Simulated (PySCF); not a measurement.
# A survey of ¹⁵N NMR shifts

PySCF 2.14 calculation with geometry from GFN2-xTB and shielding tensors at PBE0/pcSseg-1 (GIAO); single conformer, averaged over atoms made equivalent by symmetry, fast rotation or ring inversion, no relativistic terms, isolated molecule.

Shieldings were converted by a linear fit to measured shifts: ¹⁵N: δ = -148.07 − 0.921σ (rms 6.3 ppm, 71 shifts vs CH3NO2, solution or neat liquid). Occasional misses reach two or three times the rms, and more in compound classes unlike the fitted ones.

Question: Give the ¹⁵N shifts of `Fc1ccc2cnnn2c1`, `CCC1=C[SiH2]C=C[Si@@H]1C#N`, `C#Cc1cnns1`, `N[C@@H]1CC=C1C(F)(F)F`.

Answer: 
```json
{"compound": "[F:1][c:2]1[cH:3][cH:4][c:5]2[cH:6][n:7][n:8][n:9]2[cH:10]1", "environment": "N7: pyridine-type nitrogen of an azole", "δ (ppm)": "-28.7"}
{"compound": "[F:1][c:2]1[cH:3][cH:4][c:5]2[cH:6][n:7][n:8][n:9]2[cH:10]1", "environment": "N8: pyridine-type nitrogen of an azole", "δ (ppm)": "-50.3"}
{"compound": "[F:1][c:2]1[cH:3][cH:4][c:5]2[cH:6][n:7][n:8][n:9]2[cH:10]1", "environment": "N9: pyrrole-type ring nitrogen", "δ (ppm)": "-134.6"}
{"compound": "CCC1=C[SiH2]C=C[Si@@H]1C#N", "environment": "nitrile nitrogen", "δ (ppm)": "-61.9"}
{"compound": "[CH:1]#[C:2][c:3]1[cH:4][n:5][n:6][s:7]1", "environment": "N5: pyridine-type nitrogen of an azole", "δ (ppm)": "43.1"}
{"compound": "[CH:1]#[C:2][c:3]1[cH:4][n:5][n:6][s:7]1", "environment": "N6: pyridine-type nitrogen of an azole", "δ (ppm)": "34.9"}
{"compound": "N[C@@H]1CC=C1C(F)(F)F", "environment": "amine nitrogen", "δ (ppm)": "-348.7"}
```

Timing: 4 timed runs behind this (PBE0/pcSseg-1 NMR shielding; inputs of 9 to 21 atoms) needed 12 to 80 s of wall time each, on one thread of various Arm Neoverse processors (where recorded). Some hosts were shared, so the times are rough.
